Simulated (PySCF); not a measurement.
**EPR parameters of C6H9O**

Species: C₆H₉O (doublet state).
Cartesian coordinates in Å at the GFN2-xTB level; atoms count from 1:
```
atom  x, y, z in Å
C1     2.875   -0.379   -0.307
C2     1.580   -0.593   -0.106
C3     0.608    0.524   -0.163
O4     0.987    1.679   -0.406
C5    -0.777    0.235    0.073
C6    -1.294   -1.125    0.370
C7    -1.745    1.353    0.016
H8     3.227    0.618   -0.513
H9     3.606   -1.169   -0.272
H10    1.206   -1.583    0.102
H11   -1.080   -1.814   -0.450
H12   -0.827   -1.536    1.267
H13   -2.371   -1.098    0.524
H14   -1.226    2.280   -0.212
H15   -2.505    1.163   -0.747
H16   -2.271    1.453    0.968
```

The hyperfine couplings belong to this conformer and change with its torsions.

As a line formula: `C(C(=O)[C](C)C)=C` [radical].

Method used: UKS B3LYP, pcH-1 on C H O, non-relativistic, mean-field spin-orbit, GIAO in PySCF. Geometry: GFN2-xTB, one conformer, isolated molecule. The geometry wasn't refined by DFT: couplings that depend on bond lengths, twists or pyramidal angles can differ widely from those at the functional's own minimum. No stability test was run, so a lower SCF solution isn't excluded.

| Property | Result |
| --- | --- |
| g1, g2, g3 | 2.00209, 2.00426, 2.00715 |
| g_iso | 2.00450 |
| Form of g | rhombic: the two nearest values differ by 43 % of g3 − g1 |
| ⟨S²⟩ | 0.7628 (exact 0.7500) |
| α and β electrons | 27, 26 |
| HOMO–LUMO gap, α and β orbitals | 4.84, 3.73 eV |
| Total energy | -309.24734 Eh |
| Basis functions | 265 |

Hyperfine couplings atom by atom, in 10⁻⁴ cm⁻¹; T1 to T3 are the principal values of the dipolar part; ρ(0) is the spin density at the nucleus (1 × 10⁻⁴ cm⁻¹ = 2.998 MHz):

```json
{"atom": "C1", "isotope": "13C", "a_iso": "-0.1", "T1": "-0.3", "T2": "0.0", "T3": "0.3", "Mulliken spin population": "0.01", "ρ(0) (bohr⁻³)": "-0.0002"}
{"atom": "C2", "isotope": "13C", "a_iso": "-1.1", "T1": "-0.3", "T2": "-0.1", "T3": "0.4", "Mulliken spin population": "0.00", "ρ(0) (bohr⁻³)": "-0.0030"}
{"atom": "C3", "isotope": "13C", "a_iso": "-11.7", "T1": "-2.4", "T2": "0.3", "T3": "2.1", "Mulliken spin population": "-0.08", "ρ(0) (bohr⁻³)": "-0.0313"}
{"atom": "O4", "isotope": "17O", "a_iso": "-7.0", "T1": "-31.9", "T2": "15.9", "T3": "16.0", "Mulliken spin population": "0.31", "ρ(0) (bohr⁻³)": "0.0348"}
{"atom": "C5", "isotope": "13C", "a_iso": "21.0", "T1": "-20.1", "T2": "-19.9", "T3": "40.0", "Mulliken spin population": "0.75", "ρ(0) (bohr⁻³)": "0.0559"}
{"atom": "C6", "isotope": "13C", "a_iso": "-8.1", "T1": "-0.8", "T2": "0.3", "T3": "0.5", "Mulliken spin population": "-0.06", "ρ(0) (bohr⁻³)": "-0.0215"}
{"atom": "C7", "isotope": "13C", "a_iso": "-8.3", "T1": "-0.7", "T2": "0.3", "T3": "0.4", "Mulliken spin population": "-0.06", "ρ(0) (bohr⁻³)": "-0.0222"}
{"atom": "H8", "isotope": "1H", "a_iso": "-0.2", "T1": "-0.6", "T2": "-0.5", "T3": "1.0", "Mulliken spin population": "0.00", "ρ(0) (bohr⁻³)": "-0.0001"}
{"atom": "H9", "isotope": "1H", "a_iso": "-0.2", "T1": "-0.3", "T2": "-0.3", "T3": "0.6", "Mulliken spin population": "0.00", "ρ(0) (bohr⁻³)": "-0.0002"}
{"atom": "H10", "isotope": "1H", "a_iso": "-0.1", "T1": "-0.9", "T2": "-0.7", "T3": "1.6", "Mulliken spin population": "0.00", "ρ(0) (bohr⁻³)": "-0.0001"}
{"atom": "H11", "isotope": "1H", "a_iso": "28.4", "T1": "-1.5", "T2": "-0.9", "T3": "2.4", "Mulliken spin population": "0.03", "ρ(0) (bohr⁻³)": "0.0191"}
{"atom": "H12", "isotope": "1H", "a_iso": "27.6", "T1": "-1.5", "T2": "-0.9", "T3": "2.4", "Mulliken spin population": "0.03", "ρ(0) (bohr⁻³)": "0.0185"}
{"atom": "H13", "isotope": "1H", "a_iso": "0.5", "T1": "-1.2", "T2": "-1.0", "T3": "2.1", "Mulliken spin population": "0.00", "ρ(0) (bohr⁻³)": "0.0003"}
{"atom": "H14", "isotope": "1H", "a_iso": "0.6", "T1": "-1.4", "T2": "-0.7", "T3": "2.1", "Mulliken spin population": "0.00", "ρ(0) (bohr⁻³)": "0.0004"}
{"atom": "H15", "isotope": "1H", "a_iso": "27.9", "T1": "-1.4", "T2": "-1.0", "T3": "2.4", "Mulliken spin population": "0.03", "ρ(0) (bohr⁻³)": "0.0187"}
{"atom": "H16", "isotope": "1H", "a_iso": "27.9", "T1": "-1.4", "T2": "-1.0", "T3": "2.4", "Mulliken spin population": "0.03", "ρ(0) (bohr⁻³)": "0.0187"}
```

The Mulliken spin populations are largest on C5 (+0.75), O4 (+0.31) and C3 (-0.08). The positive populations add up to 1.20 and the negative ones to -0.20, together 2S = 1. The angles at C5 add up to 360.0°, so it is planar.

Axes: g3 points within 6° of the C5–C6 bond.

Under fast tumbling the dipolar parts average out, and these isotropic splittings remain: 6 × 1H (H11 (×6), I = 1/2, 7 lines) with 2.01 mT.

Nuclei that the bonding pattern makes equivalent are averaged, as if the motion that swaps them (rotation, inversion, ring flip) were fast. The six 1H nuclei of mean +56.4 MHz run from 1.4 to 85.2 MHz in the frozen geometry.

The 17O coupling of O4 (-21.1 MHz) shows only in satellite lines or after enrichment, since that isotope makes up about 0.038 % of natural oxygen.

The 13C coupling of C5 (62.9 MHz) shows only in satellite lines or after enrichment, since that isotope makes up about 1.07 % of natural carbon.

Examples of negative spin density at the nucleus (bohr⁻³): C3 (-0.0313), C6/C7 (-0.0218) and C2 (-0.0030).

Cost: the PySCF run behind this (16 atoms in its input) needed 54 s of wall time on one thread of Arm Neoverse V2, with a peak memory of 0.97 GiB. The host was shared with other jobs, which can slow a run.
